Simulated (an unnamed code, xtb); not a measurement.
Ranking isomers of CH3BFSn

4 gas-phase structures of CH3BFSn, found in a search over its isomers (lower ones may exist). Each was relaxed with GFN2-xTB; where two conformers were screened, the lower at r2SCAN-D4/def2-SVP is listed:

A. `[CH2][BH][Sn][F]`, a doublet
B. a doublet given by its coordinates
C. `FB=[CH][SnH2]`, a doublet
D. a doublet given by its coordinates

D (Å):

```yaml
atoms:
  - { symbol: C, position_ang: [-1.1201, 0.5338, -1.3772] }
  - { symbol: B, position_ang: [-0.9357, -0.8322, -0.9138] }
  - { symbol: F, position_ang: [-0.5518, -2.0185, -1.2824] }
  - { symbol: Sn, position_ang: [-0.0753, 0.5819, 0.9529] }
  - { symbol: H, position_ang: [-0.6177, 0.8895, -2.2656] }
  - { symbol: H, position_ang: [-1.9556, 1.1568, -1.1021] }
  - { symbol: H, position_ang: [1.5407, -0.0401, 0.4635] }
```

Close contacts (Å): C1–B2 1.45, C1–Sn4 2.55, B2–F3 1.30, B2–Sn4 2.49, C1–H5 1.08, C1–H6 1.08, Sn4–H7 1.80.

B (Å):

```yaml
atoms:
  - { symbol: C, position_ang: [-0.4832, 0.1848, -0.8788] }
  - { symbol: B, position_ang: [-0.1758, 0.1790, 0.5713] }
  - { symbol: F, position_ang: [-1.4335, -0.2595, -3.8567] }
  - { symbol: Sn, position_ang: [-1.7099, -1.2577, -2.0667] }
  - { symbol: H, position_ang: [0.0793, -0.7953, 1.1796] }
  - { symbol: H, position_ang: [-0.2615, 1.1882, 1.1716] }
  - { symbol: H, position_ang: [-0.1120, 0.9645, -1.5442] }
```

Close contacts (Å): C1–B2 1.48, C1–Sn4 2.24, F3–Sn4 2.07, C1–H7 1.09, B2–H5 1.18, B2–H6 1.18.

Problem. Make a reasoned guess at their ranking by r2SCAN-D4/def2-SVP single-point energy.

Solution. Calculated order at r2SCAN-D4/def2-SVP: D (0.0), A (14.7), B (20.2), C (22.4) kcal/mol.

Energies above the lowest of each column, in kcal/mol:

```json
{"structure": "D", "GFN2-xTB": "8.9", "HF/STO-3G": "7.9", "r2SCAN-D4/def2-SVP": "0.0"}
{"structure": "A", "GFN2-xTB": "1.8", "HF/STO-3G": "34.4", "r2SCAN-D4/def2-SVP": "14.7"}
{"structure": "B", "GFN2-xTB": "0.0", "HF/STO-3G": "12.4", "r2SCAN-D4/def2-SVP": "20.2"}
{"structure": "C", "GFN2-xTB": "24.0", "HF/STO-3G": "0.0", "r2SCAN-D4/def2-SVP": "22.4"}
```

r2SCAN-D4/def2-SVP puts D lowest; GFN2-xTB picks B, HF/STO-3G picks C. Some further structures that were screened fall inside this span and aren't listed. Flexible structures stand in one conformer each, not always the lowest. No reliable frequencies are at hand for these structures. Open shells are spin-unrestricted, some with notable spin contamination. Atoms past krypton carry core potentials in the def2 sets, without spin–orbit terms.

Over these structures GFN2-xTB departs from r2SCAN-D4/def2-SVP by 10.9 kcal/mol on average once a common shift is removed. The r2SCAN-D4/def2-SVP energy: about 2.9 s on a shared host (unnamed code).

Hardware used for the timed runs behind this: 2 threads of Arm Neoverse V2. The machines were shared, and the unnamed code was a development build.
